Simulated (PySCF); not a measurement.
Cl₃Y, triplet, geometry from GFN2-xTB (such geometries of metal compounds can be far from the true shape) (the triplet is an excited state: Y(III) has no d electrons, and the ground state is a closed-shell singlet) (all electrons, no relativity).

Input for PySCF:
```python
from pyscf import gto, scf

mol = gto.M(
    atom='''
Y     0.24151734    0.62691312    0.38844030
Cl    1.68510444   -0.84321126   -0.87245213
Cl   -0.87472993   -1.26310920    1.39683844
Cl   -1.36444369    0.66810800   -1.41551406
''',
    basis='3-21g',
    spin=2,
    verbose=5,
)

mf = scf.UHF(mol)
mf.kernel()
```

What does this run give for the <S^2>, HOMO energy, number of basis functions, Mulliken (on the basis functions themselves) charges in atom order, nuclear repulsion energy, total energy?


The <S^2> is 2.037 and the HOMO energy comes out as -6.44 eV. The number of basis functions is 75 and the Mulliken (on the basis functions themselves) charges in atom order comes out as Y1 0.99, Cl2 -0.33, Cl3 -0.33, Cl4 -0.33. The nuclear repulsion energy is 568.8432 Eh and the total energy is -4687.6578 Eh.

These values belong to the state on which the SCF converged, which isn't shown to be the lowest triplet.
